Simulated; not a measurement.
Program: an electronic-structure code.

input.yaml

```yaml
crystal:
  lattice:
    - [6.42, 0.0, 0.0]
    - [-4.815, 8.339825, 0.0]
    - [0.0, 0.0, 5.21304]
  atoms:
    - { symbol: Mg, position: [-0.00073748, -0.0001146, -0.01029019] }
    - { symbol: Mg, position: [0.21985848, 0.24110878, 0.62444032] }
    - { symbol: Mg, position: [0.06053285, 0.34786868, 0.09851825] }
    - { symbol: Mg, position: [0.11729757, 0.55519867, 0.63548663] }
    - { symbol: Mg, position: [0.01012839, 0.70049813, 0.07924618] }
    - { symbol: Mg, position: [0.25085189, 0.90187748, 0.50755773] }
    - { symbol: Mg, position: [0.5872375, -0.01533073, 0.08887425] }
    - { symbol: Mg, position: [0.6390801, 0.19521878, 0.54706897] }
    - { symbol: Mg, position: [0.59521216, 0.35810811, 0.03100564] }
    - { symbol: Mg, position: [0.68905102, 0.50760344, 0.55212963] }
    - { symbol: Mg, position: [0.43997718, 0.68309722, 0.11650201] }
    - { symbol: Mg, position: [0.78994663, 0.8863865, 0.54898099] }
    - { symbol: O, position: [0.31980906, 0.79472847, 0.8167291] }
basis:
  ecutwfc: 420.0
kpoints:
  mp_grid: { grid: [3, 2, 3] }
hamiltonian:
  xc: pbe
scf:
  occupations: { method: fermi_dirac, width: 0.15 }
  lower_state_search: "off"
  max_iter: 74
md:
  timestep: 1
  n_steps: 25
  ensemble: nve
  temperature: 2100.0
  initial_velocities: maxwell_boltzmann
  seed: 86274
  friction: 0.01
```

Launched with:

```bash
$ dft run input.yaml --threads 2 --pin off --max-ram 5120MiB --backend cpu --events-out ev --progress --plain --runs-dir out
```

Does this input run?

The input was rejected before any iteration.

```
Error: invalid value for `md.friction`: only applies to ensemble: nvt_langevin or npt_langevin — drop it or switch ensemble
```

Time and hardware: the PBE dynamics run behind this (13 atoms in its input) lasted 0.01 s of wall time on 2 threads of Intel Xeon 6975P-C (Granite Rapids). The host was shared, so the time is rough. The program was a development build.
